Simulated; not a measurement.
Candidate structures and what became of them. Hexafluoroethane, drawn as FC(F)(F)C(F)(F)F. Multiplicity 1 throughout.

Start A:

```xyz
8

F     -2.0413     0.0000     0.0000
C     -0.6804     0.0000     0.0000
F     -0.6804     1.3608     0.0000
F     -0.6804    -1.3608     0.0000
C      0.6804     0.0000     0.0000
F      2.0413     0.0000     0.0000
F      0.6804    -1.3608     0.0000
F      0.6804     1.3608     0.0000
```
Charge 0, spin multiplicity 1.

Method: PBE0-D3(BJ)/def2-TZVP, restricted as run.

```
                                     start                                                                                                        first stationary point  final structure  point group; torsions F1-C2-C5-F6 (°)  ΔE (kcal/mol)
-  ---------------------------------------  ----------------------------------------------------------------------------------------------------------------------------  ---------------  -------------------------------------  -------------
A    flat 2D drawing taken as the geometry  saddle of order 4 (D2d; mode on C; against the end: C–F 1.29/1.52 against 1.33 Å; sorted bond angles differing by up to 70°)       same bonds                               D3d; 180            0.0
B      torsions set: F1-C2-C5-F6 = -60 deg                                                                                                                       minimum       same bonds                               D3d; -60            0.0
C       torsions set: F1-C2-C5-F6 = 90 deg                                                                                                                       minimum       same bonds                                D3d; 60            0.0
D  reference geometry (rough xTB geometry)                                                                                                                       minimum       same bonds                               D3d; -60            0.0
E       torsions set: F1-C2-C5-F6 = 60 deg                                                                                                                       minimum       same bonds                                D3d; 60            0.0
F      torsions set: F1-C2-C5-F6 = 180 deg                                                                                                                       minimum       same bonds                              D3d; -180            0.0
G      torsions set: F1-C2-C5-F6 = 120 deg               first-order saddle (D3h; mode on F; against the end: another conformation, F–C–C–F torsions 0/120° against 60°)       same bonds                                D3d; 60            0.0
H        torsions set: F1-C2-C5-F6 = 0 deg               first-order saddle (D3h; mode on F; against the end: another conformation, F–C–C–F torsions 0/120° against 60°)       same bonds                               D3d; -60            0.0
```

A symmetric start tends to keep its symmetry and may stop on a saddle point; such points were followed down their imaginary modes. ΔE is the electronic energy of the final structure above the lowest one found. Bonds are judged by distance (1.2 times the sum of covalent radii, 1.32 for bridging hydrogen, 1.5 where pieces are held stiffly; atoms across a flat four-ring of two O, N, S or halogen bridges, and doubly bridged s-block atoms, are not joined). An optimiser finds the nearest stationary point, so a lower structure may exist.
